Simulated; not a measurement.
Relaxation path of GeH3(iBu) (multiplicity 3). Method: PBE0/def2-TZVP, unrestricted as run.

```xyz
17

Ge     1.8581     0.9400    -0.0224
C      0.5517    -0.1053     1.0568
C     -0.7456    -0.4320     0.3924
C     -0.6087    -1.5222    -0.7059
C     -1.3849     0.8291    -0.2312
H      3.1398     0.9644     0.7442
H      2.1212     0.3417    -1.3802
H      1.4249     2.3602    -0.1875
H      0.3242     0.4759     1.9512
H      1.0346    -1.0832     1.3732
H     -1.4579    -0.8262     1.1303
H      0.1355    -1.1819    -1.4707
H     -1.5296    -1.7294    -1.2095
H     -0.2340    -2.4194    -0.2973
H     -0.8424     1.1165    -1.1173
H     -1.3692     1.6346     0.4860
H     -2.4178     0.6371    -0.5123
```
Charge 0, spin multiplicity 3.

Energy above the end point at the optimiser's evaluations (trial steps that it rejected included):

(evaluation, kcal/mol): (1, 99.27); (2, 63.30); (4, 22.35); (5, 12.52); (7, 3.45); (8, 1.75); (9, 0.87); (11, 0.17); (12, 0.12); (14, 0.04); (15, 0.03); (17, 0.03); (18, 0.03); (19, 0.02); (21, 0.02); (22, 0.02); (24, 0.01); (25, 0.01); (26, 0.01); (28, 0.01); (29, 0.01); (31, 0.00); (32, 0.00); (34, 0.00); (35, 0.00); (36, 0.00); (38, 0.00); (39, 0.00); (41, 0.00); (42, 0.00)

Distances along the way (Å):

```csv
evaluation,H7–H12,Ge1–C2
1,2.50,1.99
9,2.83,3.75
17,3.51,4.59
25,3.26,4.68
33,3.03,4.91
42,2.98,4.93
```

Outcome: it ends as a complex of C4H9 + GeH3 (closest contact H7···H12 3.0 Å), SMILES [CH2]C(C)C.[GeH3]; very flat minimum (lowest mode 7i cm⁻¹; its symmetry is not resolved) (C1). Which piece holds the spin is not read from the run. Distances between the pieces and their soft modes are only loosely converged. At this level the state lies 74.2 kcal/mol above the end found at multiplicity 1. <S²> = 2.01.
